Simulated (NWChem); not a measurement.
```
           SMILES   formula  geometry optimised at
-  --------------  --------  ---------------------
A  N1B(C(F)=CC1)F  C3H4BF2N          PBE0/def2-SVP
B    C(O)(=O)CC#C    C4H4O2          PBE0/def2-SVP
C   B(F)(F)NC=C=C  C3H4BF2N          PBE0/def2-SVP
D     NC=C=CB(F)F  C3H4BF2N          PBE0/def2-SVP
```

**Question.** Rank by dipole moment, lowest first, as NWChem gives it at PBE/def2-SVP. Flexible species stand in one conformer each, which need not be the lowest.

**Answer.** B (1.08 D), C (1.84 D), D (2.80 D), A (3.37 D)
